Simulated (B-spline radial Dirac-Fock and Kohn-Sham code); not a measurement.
**Levels of muonic ²²⁷Ac**

Nucleus: ²²⁷Ac, Fermi distribution (skin thickness 2.3 fm), rms radius 5.6697 fm (empirical formula).

Calculated with a radial atomic solver, using the Dirac equation of a negative muon with reduced mass in the field of a spherical finite nucleus, with the Uehling potential to all orders; nuclear polarisation, deformation, hyperfine structure, self-energy, higher-order vacuum polarisation, relativistic recoil and electron screening are left out. For strongly deformed nuclei the low levels mix with nuclear rotations, which this model lacks.

| level | binding (keV) | point nucleus, no QED (keV) | vacuum polarisation (keV) | ⟨r⟩ (fm) |
| --- | --- | --- | --- | --- |
| 1s1/2 | 11770 | 25300 | 73.344 | 8.0 |
| 2s1/2 | 4119 | 6528 | 22.321 | 23.0 |
| 2p1/2 | 5609 | 6528 | 37.974 | 14.4 |
| 2p3/2 | 5390 | 5723 | 35.089 | 15.1 |
| 3s1/2 | 2041 | 2807 | 8.887 | 46.7 |
| 3p1/2 | 2503 | 2807 | 12.853 | 35.5 |
| 3p3/2 | 2447 | 2567 | 12.260 | 36.3 |
| 3d3/2 | 2572 | 2567 | 13.149 | 28.6 |
| 3d5/2 | 2513 | 2504 | 12.231 | 29.6 |
| 4d3/2 | 1441 | 1441 | 5.730 | 57.8 |
| 4d5/2 | 1417 | 1414 | 5.389 | 59.0 |
| 4f5/2 | 1419 | 1414 | 4.775 | 50.3 |
| 4f7/2 | 1406 | 1401 | 4.617 | 51.0 |
| 5f5/2 | 907.4 | 905.0 | 2.416 | 88.4 |
| 5f7/2 | 900.9 | 898.5 | 2.341 | 89.2 |
| 5g7/2 | 900.6 | 898.5 | 2.036 | 77.8 |
| 5g9/2 | 896.7 | 894.7 | 2.000 | 78.3 |
| 6g7/2 | 625.3 | 624.2 | 1.130 | 124.7 |
| 6g9/2 | 623.1 | 622.0 | 1.111 | 125.3 |
| 6h9/2 | 622.9 | 622.0 | 0.950 | 111.0 |
| 6h11/2 | 621.4 | 620.5 | 0.939 | 111.4 |

Task: By how much does the finite nuclear size lower the 1s binding energy?

Result: By 13610 keV, 53.78 % of the point-nucleus value (point value plus vacuum polarisation less the binding energy). The 1s orbit has ⟨r⟩ = 8.0 fm.
